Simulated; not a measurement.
Values are calculated unless marked as measured or tabulated.
Initial-state core-level shifts of the actinium ion Ac+ when its valence configuration changes from [Rn] 7s2. Level of theory: scalar-relativistic Kohn-Sham, r2SCAN, spin-polarised, spherical densities, finite nucleus; open shells are filled with parallel spins first (spin-orbit coupling, left out, can overturn this in heavy ions); meta-GGA in the generalised Kohn-Sham scheme; Fermi nuclear charge, rms radius 5.6697 fm (a radial shooting solver on a logarithmic mesh with Libxc functionals). Shifts are changes of the shell-averaged eigenvalues in eV (positive: less bound); the change of the density at the nucleus, which sets a Mossbauer isomer shift, is in e/bohr^3, on a base of 5.308e+06.

valence              1s      2s      5s      6s  density at nucleus
5f1 7s1          +4.492  +4.712  +4.903  +3.602              -213.8
6d2              +2.835  +2.948  +2.887  +2.847              -304.3
7s1.5 7p0.5      -0.625  -0.624  -0.624  -0.616               -74.3
5f1 6d1          +5.263  +5.516  +5.676  +4.502              -341.6
5f1 7s0.5 7p0.5  +3.866  +4.090  +4.283  +2.967              -278.2
7s0.5 7p1.5      -1.738  -1.734  -1.733  -1.698              -211.7
5f2              +6.276  +6.617  +6.953  +5.067              -363.5

Time and hardware: 8 timed runs behind this took 0.37 to 0.53 s of wall time each (median 0.41 s), on one thread (processor not recorded).
